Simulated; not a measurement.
AlMe2(SiH3) (C2H9AlSi), relaxed as a singlet with RKS PBE0-D4/def2-SVP, starting from the GFN2-xTB geometry. Force threshold 0.02 eV/Å.

Start:

```csv
atom,x (Å),y (Å),z (Å)
Al1,0.0927,0.0330,0.1234
C2,2.0663,-0.0406,-0.1772
H3,2.6208,0.3855,0.6691
H4,2.3885,0.5102,-1.0699
H5,2.4462,-1.0618,-0.3080
C6,-0.5702,0.5007,1.9486
H7,-0.2804,1.5136,2.2562
H8,-0.1722,-0.1686,2.7220
H9,-1.6640,0.4544,2.0318
Si10,-1.4451,-0.4408,-1.6931
H11,-2.3167,-1.6221,-1.5048
H12,-0.7662,-0.7072,-2.9823
H13,-2.3998,0.6436,-2.0157
```

Task: Estimate the energy that the relaxation releases and the steps that it takes.

Result: 0.08 eV, in 4 steps; 7 s on 4 threads of Arm Neoverse V1 on a shared host. No frequencies were taken in this run, so the end may be a saddle point.

Task: Does the start keep its bonding?

Result: By distances, no bond broke or formed. The bond that changes most is Al1–Si10, from 2.43 to 2.47 Å (atoms count from 1).

Task: Predict the relaxed structure.

Result: 
Cartesian coordinates in Å:
```
Al 0.115 0.046 0.153
C 2.048 -0.028 -0.163
H 2.639 0.367 0.679
H 2.332 0.525 -1.074
H 2.367 -1.073 -0.330
C -0.586 0.493 1.928
H -0.281 1.517 2.210
H -0.155 -0.176 2.694
H -1.683 0.438 2.009
Si -1.424 -0.444 -1.710
H -2.281 -1.646 -1.427
H -0.719 -0.713 -3.008
H -2.373 0.694 -1.962
```
Bond lengths: 2 × Al–C 1.96 Å; 1 × Al–Si 2.47 Å; 6 × C–H 1.10 to 1.11 Å; 3 × H–Si 1.50 Å.
